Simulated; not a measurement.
Reactions of FH3NOY (`[NH2][Y]([OH])[F]`).

Isolated molecules relaxed with PBE0-D4/def2-TZVP; ΔE leaves out vibrations. CBS: MP2 limit from def2 TZ/QZ plus the TZ coupled-cluster correction, frozen cores. This one scheme is used for every species. DFT in def2-TZVPP. def2 core potentials past Kr. For Ge, Mo, Nb, W, Y outer-core shells are correlated without core-valence functions, which leaves a few kJ/mol of doubt a bond. Scalar relativity is left out up to krypton. Each species was taken in one conformer, which may not be the lowest.

| reaction | MP2/CBS(def2) (eV) | ωB97X-V (eV) | CCSD(T)/CBS(def2) (eV) |
| --- | --- | --- | --- |
| `[NH2][Y]([OH])[F]` + HCl → `[OH][Y]([F])[Cl]` + NH₃ | -1.44 | -1.45 | -1.43 |
| `[NH2][Y]([OH])[F]` + `[OH][Nb]([F])([F])([F])[F]` → `[NH2][Y]([F])[F]` + `[OH][Nb]([OH])([F])([F])[F]` | -0.26 | -0.24 | -0.26 |
| `[NH2][Y]([OH])[F]` + H–F → `[OH][Y]([F])[F]` + NH₃ | -1.33 | -1.43 | -1.33 |
| `[NH2][Y]([OH])[F]` + `[O]=[W]([F])([F])=[S]` → `[OH][Y]([F])[F]` + `[NH2][W](=[O])([F])=[S]` | -1.12 | -1.04 | -1.09 |
| `[NH2][Y]([OH])[F]` + CH₄ → `[CH3][Y]([OH])[F]` + NH₃ | 1.35 | 1.33 | 1.31 |
| `[NH2][Y]([OH])[F]` + `[CH3][Mo]([F])(=[S])=[S]` → `[CH3][Y]([OH])[F]` + `[NH2][Mo]([F])(=[S])=[S]` | 0.43 | 0.41 | 0.46 |
| `[NH2][Y]([OH])[F]` + HCl → `[NH2][Y]([F])[Cl]` + H₂O | -0.66 | -0.63 | -0.66 |
| `[NH2][Y]([OH])[F]` + CH₄ → `[CH3][Y]([NH2])[F]` + H₂O | 2.16 | 2.16 | 2.10 |
| `[NH2][Y]([OH])[F]` + `N=CBN` → `[NH2][Y]([NH2])[F]` + `N=CBO` | 0.69 | 0.67 | 0.66 |
| `[NH2][Y]([OH])[F]` + `C[N](C)[Ge][OH]` → `C[N](C)[Y]([NH2])[F]` + `[OH][Ge][OH]` | 0.72 | 0.64 | 0.69 |

Largest T1 diagnostic: 0.025, for `[CH3][Mo]([F])(=[S])=[S]`, so its coupled-cluster energy is less sure.

Wall-clock times of runs on species here (2 to 14 atoms): PBE0-D4/def2-TZVPP single point (24 runs), 0.15 to 4.4 s each on 2 to 4 threads, plus one NVIDIA H100 GPU for one of the runs; PBE0-D4/def2-TZVP vibrational analysis (23 runs), 0.8 s to 3 min each on 2 to 4 threads. They ran on various AMD EPYC, Arm Neoverse and Intel Xeon processors (where recorded). Some hosts and some GPUs were shared, and the program was a development build.
